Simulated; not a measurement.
Reactions of C₆H₁₂ (`C=CCCCC`).

Gas-phase electronic energies from the program, PBE0-D4/def2-TZVP geometries. CBS: MP2 limit from def2 TZ/QZ plus the TZ coupled-cluster correction, frozen cores. This one scheme is used for every species. Functionals use def2-TZVPP. One conformer a species, not always the lowest.

```
                                             reaction  CCSD(T)/CBS(def2) (kcal/mol)
                   `C=CCCCC` + NH₃ → `CCCN` + propene                             ?
`C=CCCCC` + `O=CN[SiH3]` → `C=CN([SiH3])C=O` + `CCCC`                           3.4
       `C=CCCCC` + `[AlH3]` → `C=[CH][AlH2]` + `CCCC`                          -9.9
                 `C=CCCCC` + HCl → `C=CCCCl` + ethane                           4.4
```

(1) Fill in the missing values. (Estimate.)

Largest T1 diagnostic: 0.015, for `O=CN[SiH3]`.

Answers

(1) Computed: `C=CCCCC` + NH₃ → `CCCN` + propene: +8.6 kcal/mol.

Wall times of runs on species here: PBE0-D4/def2-TZVP vibrational analysis (10 runs), 1.5 s to 3.1 min each. They ran on 2 to 4 threads of various AMD EPYC and Arm Neoverse processors (where recorded). Some shared hosts; development build.
